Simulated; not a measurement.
Cartesian coordinates (Å):
```xyz
8

O     -2.0282     1.1094    -0.1293
C     -1.7664    -0.0605     0.0256
Si     0.0017    -0.7049     0.3485
Si     1.6606     0.5509    -0.2207
H     -2.5804    -0.8208     0.0026
H      0.1342    -2.1786     0.3237
H      1.5257     2.0168    -0.2937
H      3.0527     0.0876    -0.0566
```
Charge +1, spin multiplicity 2.

Level of theory: frozen-core CCSD(T)/cc-pVTZ // B3LYP-D3(BJ)/def2-TZVP. The geometry is that of the parent before the electron was removed.

The reference is unrestricted HF and is spin-contaminated (⟨S²⟩ = 0.91, above the value for a pure doublet); the correlation energies and the T1 diagnostic rest on this reference. The HF energy comes out as -692.63947 Ha. The MP2 correlation energy comes out as -0.56383 Ha.

**Question.** Estimate the CCSD correlation energy, the (T) correction, the total energy and the T1 diagnostic.

**Answer.** 
| Item | Value |
|---|---|
| CCSD correlation energy | -0.61749 Ha |
| (T) correction | -0.02732 Ha |
| CCSD(T) total energy | -693.28428 Ha |
| T1 diagnostic | 0.036 |
